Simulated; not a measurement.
The same path of H10OSi4 + H3P (19 atoms, charge 0, multiplicity 1) was run twice with different band settings. Lost on the way: Si1–O2, P16–H19. Made: Si1–P16, O2–H19.

The calculation used RKS PBE0-D4/6-31G*.

Relaxed end points:

```xyz
19
Properties=species:S:1:pos:R:3
Si -0.227 0.132 -0.061
O -0.192 0.052 1.625
H -1.059 0.042 2.051
Si 2.021 0.198 -0.744
H 2.347 -0.966 -1.619
H 2.296 1.443 -1.518
H 2.913 0.168 0.449
Si -1.304 2.074 -0.824
H -2.734 2.116 -0.396
H -0.629 3.301 -0.313
H -1.261 2.094 -2.315
Si -1.294 -1.719 -1.036
H -2.678 -1.888 -0.502
H -1.388 -1.492 -2.508
H -0.545 -2.986 -0.798
P 1.989 -3.131 1.853
H 0.851 -3.876 1.440
H 2.360 -2.807 0.518
H 1.249 -1.932 2.035
```

```xyz
19
Properties=species:S:1:pos:R:3
Si 0.533 -0.548 -0.351
O -1.403 -0.537 2.254
H -2.305 -0.214 2.136
Si 2.302 -0.106 -1.818
H 3.007 -1.369 -2.188
H 1.803 0.540 -3.067
H 3.296 0.810 -1.185
Si -0.522 1.484 0.137
H -2.010 1.371 0.137
H -0.078 2.041 1.447
H -0.179 2.495 -0.910
Si -0.987 -1.980 -1.396
H -2.074 -2.353 -0.446
H -1.608 -1.326 -2.586
H -0.307 -3.228 -1.850
P 1.418 -1.467 1.535
H 0.483 -2.528 1.655
H 2.388 -2.262 0.860
H -1.042 -0.002 2.974
```

Common settings: movable images 5; climbing image yes; spring 5.0 eV/Å²; optimiser quadratic models (default); force threshold 0.05 eV/Å; end points relaxed.

| run | start path | iteration limit |
| --- | --- | --- |
| 1 | through a guess of the saddle point | 38 |
| 2 | straight line | 23 |

Q: What does each run give, and how far can it be trusted?

A: Run 1: converged after 32 iterations, highest image 1.810 eV above the first end. A structure lower than the first end lies on the path between it and the top, so the climb from that side starts below the end, which may itself be a saddle point or a shallow side well. Neighbouring images differ by up to 1.8 eV, so the band resolves the path poorly. A vibrational analysis at the climbing image gives one clearly imaginary mode, 284i cm⁻¹: a first-order saddle point.
Run 2: converged after 23 iterations, highest image 1.809 eV above the first end. A structure lower than the first end lies on the path between it and the top, so the climb from that side starts below the end, which may itself be a saddle point or a shallow side well. Neighbouring images differ by up to 1.8 eV, so the band resolves the path poorly. Another band between the same ends (5 images) ends at a top of the same energy, where a vibrational analysis finds 1 clearly imaginary mode.
The orbitals stay closed-shell, which can raise the energy where a bond breaks towards radicals; this wasn't checked here.

Wall time of the runs: PBE0-D4/6-31G* relaxation (2 runs, 19 atoms), 96 s to 3.4 min each; PBE0-D4/6-31G* vibrational analysis, 9.9 min; PBE0-D4/6-31G* path search (2 runs, 19 atoms), 14 to 19 min each. They ran on 4 threads of Intel Xeon Platinum 8259CL (Skylake/Cascade Lake). Launch command: `dft run input.yaml --threads 4 --pin off --max-ram 5120MiB --backend cpu --events-out ev --progress --plain --runs-dir out`. This isn't a like-for-like benchmark. The hosts were shared, and the program was a development build.
